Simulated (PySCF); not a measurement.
Computed with PBE0-D3(BJ)/def2-SVP geometry optimisation, gas phase in PySCF 2.14.0. Rigid rotors, one computed conformer each. Atoms past krypton carry def2 core potentials.

Species:
1. `[F:1][CH2:2][GeH2:3][GeH2:4][GeH3:5]` with F1–C2–Ge3–Ge4 55°, C2–Ge3–Ge4–Ge5 -26°
2. `[SiH3:1][CH2:2][Si@@H:3]([SiH3:4])[GeH3:5]` with Si1–C2–Si3–Si4 -59°
3. RuCp(CO)2(SCN), `N#C[S][Ru+]1234(<-[C-]#[O+])(<-[C-]#[O+])<-[cH]5[cH]->1[cH]->2[cH-]->3[cH]->45`
4. acetyl fluoride, `CC(=O)F`
5. `F[C@H]1CO1`

Rotational constants (MHz) and dipole components (D):

```tsv
set	A	B	C	μa	μb	μc
P	772.0	636.2	528.2	6.25	2.56	0.25
Q	1662	743.2	532.7	1.25	0.24	0.83
R	11125	9759	5373	2.67	0.95	0.03
S	1407	948.1	673.6	0.49	0.39	0.87
T	20740	7367	6479	0.80	1.57	1.20
```

**Question.** Which set belongs to which species?

**Answer.** P = 3, Q = 1, R = 4, S = 2, T = 5.

- 1 (set Q): mass 261.8 u, 5 heavy atoms, longest extent 6.6 Å, C1, asymmetric top, Ia, Ib, Ic = 304.0, 680.0, 948.7 u·Å².
- 2 (set S): mass 181.9 u, 5 heavy atoms, longest extent 6.9 Å, C1, asymmetric top, Ia, Ib, Ic = 359.1, 533.1, 750.3 u·Å².
- 3 (set P): mass 280.9 u, 13 heavy atoms, longest extent 6.6 Å, C1, asymmetric top, Ia, Ib, Ic = 654.7, 794.3, 956.7 u·Å².
- 4 (set R): mass 62.0 u, 4 heavy atoms, longest extent 3.3 Å, asymmetric top, Ia, Ib, Ic = 45.4, 51.8, 94.1 u·Å².
- 5 (set T): mass 62.0 u, 4 heavy atoms, longest extent 3.4 Å, C1, asymmetric top, Ia, Ib, Ic = 24.4, 68.6, 78.0 u·Å².

Each constant is 505379 MHz·u·Å² over a principal moment. Point groups hold within 0.08 Å; constants that symmetry makes equal can differ a little in the computed geometry, and forbidden dipole components can keep a residue. No structure here is proved a minimum.

Timing: 5 timed runs behind this (PBE0-D3(BJ)/def2-SVP geometry optimisation; inputs of 7 to 18 atoms) needed 6 s to 38 min of wall time each (median 2.4 min), on one thread of various Arm Neoverse and Intel Xeon processors (where recorded). Some hosts were shared with other jobs.
